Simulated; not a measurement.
Born–Oppenheimer molecular dynamics of H4O3Si (8 atoms, charge 0, multiplicity 1). It starts at the highest image of a converged band. Of that band: The profile has 2 maxima (images 1, 5) with wells between them (image 2): this band takes more than one step, which may be the mechanism or a detour left from its start path. Neighbouring images differ by up to 3.3 eV, so the band resolves the path poorly. A vibrational analysis at the climbing image gives one clearly imaginary mode, 1457i cm⁻¹: a first-order saddle point.

Theory: RKS PBE0-D4/def2-SVP.

- ensemble: NVE (velocity Verlet)
- time step: 0.5 fs
- steps asked: 200
- starting velocities drawn for: 100 K
- seed: 10308

Frames 2.5 fs apart, positions in Å.

Velocities at 25 fs (Å/ps):

```
Si -13.34 -0.36 6.58
H 76.15 31.14 -6.96
O 11.50 -3.71 0.88
H 9.62 9.11 -30.96
O 2.91 1.00 -6.28
H -9.96 -0.97 -5.36
O 3.80 1.87 -3.42
H 6.60 -15.98 -0.09
```

```xyz
8
Properties=species:S:1:pos:R:3 time_fs=25 energy_less_start_eV=-0.869 T=1221
Si -0.534 -0.100 0.355
H 1.976 0.184 1.269
O 1.548 0.076 0.443
H 1.877 -0.734 0.076
O -0.919 0.986 -0.910
H -1.044 1.882 -0.581
O -0.523 -1.544 -0.544
H -0.822 -2.236 0.045
8
Properties=species:S:1:pos:R:3 time_fs=27.5 energy_less_start_eV=-0.852 T=1198
Si -0.569 -0.101 0.372
H 2.161 0.261 1.260
O 1.577 0.068 0.445
H 1.912 -0.731 -0.013
O -0.910 0.987 -0.925
H -1.069 1.877 -0.593
O -0.512 -1.539 -0.552
H -0.801 -2.272 0.038
8
Properties=species:S:1:pos:R:3 time_fs=30 energy_less_start_eV=-0.905 T=1266
Si -0.607 -0.100 0.388
H 2.268 0.305 1.161
O 1.611 0.060 0.448
H 1.950 -0.709 -0.084
O -0.900 0.986 -0.938
H -1.092 1.869 -0.604
O -0.501 -1.535 -0.558
H -0.761 -2.275 -0.001
8
Properties=species:S:1:pos:R:3 time_fs=32.5 energy_less_start_eV=-0.883 T=1240
Si -0.646 -0.098 0.402
H 2.326 0.322 1.007
O 1.649 0.050 0.451
H 1.978 -0.639 -0.117
O -0.887 0.981 -0.947
H -1.113 1.858 -0.614
O -0.490 -1.528 -0.562
H -0.717 -2.284 -0.040
8
Properties=species:S:1:pos:R:3 time_fs=35 energy_less_start_eV=-0.939 T=1309
Si -0.687 -0.095 0.413
H 2.465 0.374 0.929
O 1.681 0.038 0.450
H 2.019 -0.594 -0.174
O -0.873 0.974 -0.951
H -1.131 1.845 -0.626
O -0.477 -1.516 -0.565
H -0.676 -2.327 -0.056
8
Properties=species:S:1:pos:R:3 time_fs=37.5 energy_less_start_eV=-0.837 T=1181
Si -0.728 -0.093 0.420
H 2.572 0.423 0.849
O 1.713 0.029 0.450
H 2.065 -0.577 -0.261
O -0.858 0.963 -0.951
H -1.146 1.831 -0.641
O -0.464 -1.502 -0.565
H -0.623 -2.339 -0.087
8
Properties=species:S:1:pos:R:3 time_fs=40 energy_less_start_eV=-0.934 T=1302
Si -0.769 -0.092 0.424
H 2.561 0.432 0.728
O 1.755 0.019 0.449
H 2.070 -0.523 -0.303
O -0.843 0.951 -0.946
H -1.155 1.818 -0.661
O -0.452 -1.486 -0.561
H -0.559 -2.319 -0.127
8
Properties=species:S:1:pos:R:3 time_fs=42.5 energy_less_start_eV=-0.930 T=1298
Si -0.809 -0.091 0.423
H 2.576 0.482 0.635
O 1.796 0.006 0.446
H 2.037 -0.460 -0.333
O -0.827 0.936 -0.936
H -1.160 1.807 -0.686
O -0.440 -1.466 -0.555
H -0.496 -2.333 -0.139
8
Properties=species:S:1:pos:R:3 time_fs=45 energy_less_start_eV=-0.920 T=1287
Si -0.848 -0.092 0.419
H 2.647 0.585 0.578
O 1.833 -0.009 0.444
H 1.995 -0.439 -0.421
O -0.813 0.922 -0.924
H -1.159 1.797 -0.715
O -0.429 -1.443 -0.547
H -0.432 -2.337 -0.140
8
Properties=species:S:1:pos:R:3 time_fs=47.5 energy_less_start_eV=-0.950 T=1325
Si -0.886 -0.094 0.413
H 2.623 0.627 0.507
O 1.876 -0.020 0.442
H 1.938 -0.405 -0.482
O -0.799 0.908 -0.911
H -1.152 1.789 -0.746
O -0.418 -1.421 -0.537
H -0.368 -2.290 -0.148
8
Properties=species:S:1:pos:R:3 time_fs=50 energy_less_start_eV=-0.923 T=1292
Si -0.923 -0.098 0.406
H 2.551 0.637 0.424
O 1.921 -0.032 0.435
H 1.869 -0.336 -0.466
O -0.786 0.898 -0.898
H -1.141 1.783 -0.778
O -0.408 -1.399 -0.525
H -0.303 -2.256 -0.134
8
Properties=species:S:1:pos:R:3 time_fs=52.5 energy_less_start_eV=-0.942 T=1313
Si -0.959 -0.103 0.399
H 2.553 0.733 0.342
O 1.962 -0.048 0.431
H 1.786 -0.277 -0.476
O -0.774 0.891 -0.887
H -1.127 1.781 -0.807
O -0.397 -1.375 -0.515
H -0.239 -2.247 -0.095
```

Of the whole run (100 fs, mean temperature of the second half 1158 K): The conserved energy stayed within 0.22 meV per atom of its start (net change 0.045 meV per atom), so the integration is sound. The kinetic energy rose, since the run started high on the potential surface and went downhill. It ends in pieces (H2O + H2O2Si), so much of that is their flight and rotation, not heat. A run of 0.1 ps of so small a system gives no equilibrium averages. The orbitals stay closed-shell, which can raise the energy where a bond breaks towards radicals; this wasn't checked here.

Run time: 6.3 min on 1 thread of Arm Neoverse V2, with other jobs on the host, peak memory 0.15 GiB.
